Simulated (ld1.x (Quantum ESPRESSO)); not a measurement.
## uranium: what ld1.x (Quantum ESPRESSO) 7.5 does with a changed input

Command:

```bash
ld1.x < U.in > U.out
```

Input:

```
&input
   title='U', zed=92., rel=1, dft='WC', iswitch=3, beta=0.7,
   config='[Rn] 5f3 6d1 7s1 7p0',
   nld=4, rlderiv=3.95, eminld=-6.0, emaxld=5.0, deld=0.02
 /
 &inputp
   pseudotype=3, lpaw=.true., tm=.true., lloc=-1, rcloc=1.85,
   nlcc=.true.,
   which_augfun='BESSEL', rmatch_augfun=0.95,
   file_pseudopw='U.UPF', file_wfcaegen='ae.wfc', file_wfcncgen='nc.wfc', file_beta='beta', file_chi='chi', file_wfcusgen='us.wfc'
 /
8
6S  1  0   2.00   0.00  1.85  2.05  0.0
7S  2  0   1.00   0.00  1.85  2.05  0.0
6P  2  1   6.00   0.00  3.00  3.65  0.0
7P  3  1   0.00   0.00  3.00  3.65  0.0
6D  3  2   1.00   0.00  2.25  2.85  0.0
6D  3  2   0.00   1.20  2.25  2.85  0.0
5F  4  3   3.00   0.00  1.10  1.45  0.0
5F  4  3   0.00  -0.05  1.10  1.45  0.0
 &test
   configts(1)='5f3 6s2 6p6 6d1 7s1 7p0'
 /
```

This is an input that runs to its end, with one change: mixing beta=0.7.

Question: How does the run end?

Answer: The program runs through. The occupied levels of the test differ from the all-electron ones by at most 0.00034 Ry (unchanged input: 0.00034 Ry).

```
     n l     nl             e AE (Ry)        e PS (Ry)    De AE-PS (Ry)
     4 3     5F   1( 3.00)       -0.69009       -0.69004       -0.00005
     1 0     6S   1( 2.00)       -3.96766       -3.96799        0.00034
     2 1     6P   1( 6.00)       -2.15579       -2.15563       -0.00016
     3 2     6D   1( 1.00)       -0.58074       -0.58075        0.00001
     2 0     7S   1( 1.00)       -0.68379       -0.68383        0.00004
     3 1     7P   1( 0.00)       -0.38606       -0.38602       -0.00004

     eps = 1.9E-15  iter = 11

     Etot =  -55954.317137 Ry,  -27977.158568 Ha, -761297.267867 eV
     Etotps = -1024.064489 Ry,    -512.032244 Ha,  -13933.107172 eV

     Ekin =     211.666050 Ry,     105.833025 Ha,    2879.863324 eV
     Encl =    -377.071542 Ry,    -188.535771 Ha,   -5130.319692 eV
     Ehrt =      81.424281 Ry,      40.712141 Ha,    1107.833785 eV
     Ecxc =    -940.083278 Ry,    -470.041639 Ha,  -12790.484588 eV
     (Ecc =     -24.147451 Ry,     -12.073726 Ha,    -328.542815 eV)

     ---------------------- End of pseudopotential test ----------------------
```

Of two timed runs behind this, the shorter needed 2 s of wall time and the longer 7.9 s, on one thread (processor not recorded).
